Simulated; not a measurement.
# Si2Ge12H20 nanodot, form with Ge on one chosen set of sites (charge 0, multiplicity 1)

All values below come from PBE0-D3(BJ)/def2-SVP // PBE-D3(BJ)/def2-SVP.

```json
{
  "HOMO": "-7.07 eV",
  "dipole_moment": "0.03 D",
  "LUMO": "-0.88 eV",
  "HOMO–LUMO gap": "6.20 eV",
  "vertical ionisation energy (Delta-SCF)": "8.19 eV",
  "total_energy": "-25508.7331 Ha"
}
```

Bond lengths (Å): Ge1–Ge2 2.452, Ge1–Ge3 2.455, Ge1–Si7 2.402, Ge1–H15 1.561, Ge2–Ge4 2.451, Ge2–Ge11 2.449, Ge2–H16 1.561, Ge3–Ge5 2.452, Ge3–Si12 2.402, Ge3–H17 1.561, Ge4–Ge6 2.452, Ge4–Ge9 2.449, Ge4–H18 1.561, Ge5–Ge6 2.451, Ge5–Ge10 2.449, Ge5–H19 1.561, Ge6–Ge14 2.449, Ge6–H20 1.561, Si7–Ge8 2.402, Si7–H21 1.509, Si7–H22 1.509, Ge8–Ge9 2.450, Ge8–Ge10 2.449, Ge8–H23 1.560, Ge9–H24 1.557, Ge9–H25 1.557, Ge10–H26 1.557, Ge10–H27 1.557, Ge11–Ge13 2.449, Ge11–H28 1.557, Ge11–H29 1.557, Si12–Ge13 2.402, Si12–H30 1.509, Si12–H31 1.509, Ge13–Ge14 2.450, Ge13–H32 1.560, Ge14–H33 1.557, Ge14–H34 1.557. Angles (°): Ge2–Ge1–Ge3 108.9, Ge2–Ge1–Si7 110.4, Ge2–Ge1–H15 108.6, Ge3–Ge1–Si7 110.2, Ge3–Ge1–H15 108.6, Si7–Ge1–H15 110.1, Ge1–Ge2–Ge4 108.7, Ge1–Ge2–Ge11 109.4, Ge1–Ge2–H16 109.2, Ge4–Ge2–Ge11 110.3, Ge4–Ge2–H16 109.0, Ge11–Ge2–H16 110.2, Ge1–Ge3–Ge5 108.9, Ge1–Ge3–Si12 110.2, Ge1–Ge3–H17 108.6, Ge5–Ge3–Si12 110.4, Ge5–Ge3–H17 108.6, Si12–Ge3–H17 110.1, Ge2–Ge4–Ge6 109.1, Ge2–Ge4–Ge9 109.3, Ge2–Ge4–H18 109.2, Ge6–Ge4–Ge9 110.1, Ge6–Ge4–H18 109.1, Ge9–Ge4–H18 110.0, Ge3–Ge5–Ge6 108.7, Ge3–Ge5–Ge10 109.4, Ge3–Ge5–H19 109.2, Ge6–Ge5–Ge10 110.3, Ge6–Ge5–H19 109.0, Ge10–Ge5–H19 110.2, Ge4–Ge6–Ge5 109.1, Ge4–Ge6–Ge14 110.1, Ge4–Ge6–H20 109.1, Ge5–Ge6–Ge14 109.3, Ge5–Ge6–H20 109.2, Ge14–Ge6–H20 110.0, Ge1–Si7–Ge8 109.9, Ge1–Si7–H21 109.7, Ge1–Si7–H22 109.9, Ge8–Si7–H21 109.6, Ge8–Si7–H22 109.6, H21–Si7–H22 108.2, Si7–Ge8–Ge9 110.0, Si7–Ge8–Ge10 110.2, Si7–Ge8–H23 109.4, Ge9–Ge8–Ge10 109.0, Ge9–Ge8–H23 109.1, Ge10–Ge8–H23 109.2, Ge4–Ge9–Ge8 109.2, Ge4–Ge9–H24 110.4, Ge4–Ge9–H25 109.7, Ge8–Ge9–H24 109.6, Ge8–Ge9–H25 110.0, H24–Ge9–H25 108.0, Ge5–Ge10–Ge8 109.1, Ge5–Ge10–H26 110.2, Ge5–Ge10–H27 109.9, Ge8–Ge10–H26 109.5, Ge8–Ge10–H27 110.1, H26–Ge10–H27 108.0, Ge2–Ge11–Ge13 109.1, Ge2–Ge11–H28 109.9, Ge2–Ge11–H29 110.2, Ge13–Ge11–H28 110.1, Ge13–Ge11–H29 109.5, H28–Ge11–H29 108.0, Ge3–Si12–Ge13 109.9, Ge3–Si12–H30 109.7, Ge3–Si12–H31 109.9, Ge13–Si12–H30 109.6, Ge13–Si12–H31 109.6, H30–Si12–H31 108.2, Ge11–Ge13–Si12 110.2, Ge11–Ge13–Ge14 109.0, Ge11–Ge13–H32 109.2, Si12–Ge13–Ge14 110.0, Si12–Ge13–H32 109.4, Ge14–Ge13–H32 109.1, Ge6–Ge14–Ge13 109.2, Ge6–Ge14–H33 110.4, Ge6–Ge14–H34 109.7, Ge13–Ge14–H33 109.6, Ge13–Ge14–H34 110.0, H33–Ge14–H34 108.0.
Charge 0, spin multiplicity 1.
